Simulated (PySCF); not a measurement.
Several structures and their simulated spectra, in scrambled order.

A. `c1(F)cp(C(C)=O)cc1F`
B. SMILES C(#C)c1cnncc1CC
C. `N#CCCC#N`

Spectrum 1. ¹³C{¹H} NMR (computed): δ 156.8 (CH), 155.3 (CH), 149.9 (C), 123.2 (C), 99.7 (CH), 83.5 (C), 29.7 (CH2), 18.3 (CH3).

Spectrum 2. ¹³C{¹H} NMR (computed): δ 213.0 (C), 164.0 (C), 111.0 (CH), 41.1 (CH3).

Spectrum 3. ¹³C{¹H} NMR (computed): δ 121.4 (C), 16.4 (CH2).

PySCF calculation with NMR shieldings at PBE0/pcSseg-1/GIAO, couplings computed with B3LYP/pcJ-1 (spin–dipole term left out of most H,H and C,H couplings) and structure optimised with GFN2-xTB; single conformer, non-relativistic Hamiltonian, no solvent, fast rotation and ring inversion assumed for equivalent nuclei.

Referencing at the same level of theory: TMS for ¹³C (σ = 186.93 ppm). Splittings of carbon signals by F and P are missing where no couplings were computed. Shifts are as computed. Against solution values, carbons near 30 ppm lie about +3 ppm off and those near 130 ppm about +5 ppm. Of 1211 compounds with measured shifts, 218 miss one by over three times the rms of a fit or turn the order of signals round; such compounds aren't used in these exercises.

Which spectrum belongs to which compound?

Results:

1–B, 2–A, 3–C.

- Spectrum 1 (B): 8 ¹³C signals; δC 156.8 is an aromatic CH next to a ring nitrogen; δC 155.3 is an aromatic CH next to a ring nitrogen.
- Spectrum 2 (A): 4 ¹³C signals; δC 41.1 is a methyl carbon α to a carbonyl; δC 213.0 is a carbonyl carbon.
- Spectrum 3 (C): 2 ¹³C signals; δC 121.4 is a nitrile carbon; δC 16.4 is an sp3 CH2 α to a nitrile.

Wall times: B3LYP/pcJ-1 indirect spin-spin coupling (10 atoms), 44 s; PBE0/pcSseg-1 NMR shielding (3 runs, 10 to 18 atoms), 12 to 83 s each. They ran on one thread of Arm Neoverse N1 (where recorded). Each time covers all that its run computed. Some hosts were shared with other jobs.
